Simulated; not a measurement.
The numbers below are computed, except where a source is named.
Ionisation ladder of berkelium, from Bk I to Bk X. Each ion is in the ground configuration listed by NIST, and IE = E(next ion) - E(this ion). Level of theory: scalar-relativistic Kohn-Sham, PBE, spin-polarised, spherical densities, point nucleus; open shells are filled with parallel spins first (spin-orbit coupling, left out, can overturn this in heavy ions) (a radial shooting solver on a logarithmic mesh with Libxc functionals).

| species | configuration | IE, Delta-SCF (eV) | <r> HOMO (bohr) | IE, NIST (eV) | kind | error (eV) |
|---|---|---|---|---|---|---|
| Bk I | [Rn] 5f9 7s2 | 6.150 | 1.30 | 6.198 | exp. | -0.048 |
| Bk II | [Rn] 5f9 7s1 | 12.501 | 1.26 | 11.9 | semi-emp. | +0.601 |
| Bk III | [Rn] 5f9 | 22.707 | 1.25 | 21.6 | semi-emp. | +1.107 |
| Bk IV | [Rn] 5f8 | 37.182 | 1.18 | 36.0 | semi-emp. | +1.182 |
| Bk V | [Rn] 5f7 | 57.754 | 1.10 | 56 | theory | +1.754 |
| Bk VI | [Rn] 5f6 | 75.253 | 1.07 | 70 | theory | +5.153 |
| Bk VII | [Rn] 5f5 | 93.746 | 1.04 | 90 | theory | +3.746 |
| Bk VIII | [Rn] 5f4 | 124.37 | 1.01 | 114 | theory | +10.4 |
| Bk IX | [Hg] 5f6 6p3 | 132.35 | 1.02 | 130 | theory | +2.3 |
| Bk X | [Hg] 5f6 6p2 | 141.87 | 1.01 | 147 | theory | -5.1 |

Reference values: NIST Atomic Spectra Database (exp. = measured, semi-emp. = semi-empirical, theory = theoretical value adopted there). Errors are taken from the NIST values before rounding. The ionisation energy per charge of the ion left behind rises most, in proportion, at Bk V ([Rn] 5f7), from 9.296 to 11.551 eV. Against the entries that are not theoretical the mean signed error is +3.2 % and the largest +5.1 %. Open shells are spherical and high-spin; term and fine-structure splittings are not resolved. Spin-orbit splitting is averaged out at the scalar-relativistic level.

Time and hardware: 11 timed runs behind this took 0.44 to 5.9 s of wall time each (median 0.5 s), on one thread (processor not recorded).
